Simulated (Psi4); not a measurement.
Psi4 was given this input:
```
memory 2 GB

molecule mol {
-1 1
C     0.039183    0.577260    0.022562
N     0.013865   -0.793202    0.083992
H    -0.986859    1.162401    0.022185
H    -0.494435   -1.143624   -0.752617
H     0.575840    0.977669    0.903524
H     0.573301    1.092402   -0.896404
}

set {
  basis def2-svp
  reference rhf
}

energy('mp2')
print_variables()
```

Task: Predict the nuclear repulsion energy from Psi4 with MP2/def2-SVP.

Result: 36.3087 Eh

Task: What total energy does MP2/def2-SVP give?

Result: -94.7815 Eh

Task: Give the number of basis functions at the level MP2/def2-SVP.

Result: 48

Task: Estimate the MP2 correlation energy that MP2/def2-SVP returns for this input.

Result: -0.3352 Eh

A gas-phase anion may not be bound at this level; its values then depend on the basis.
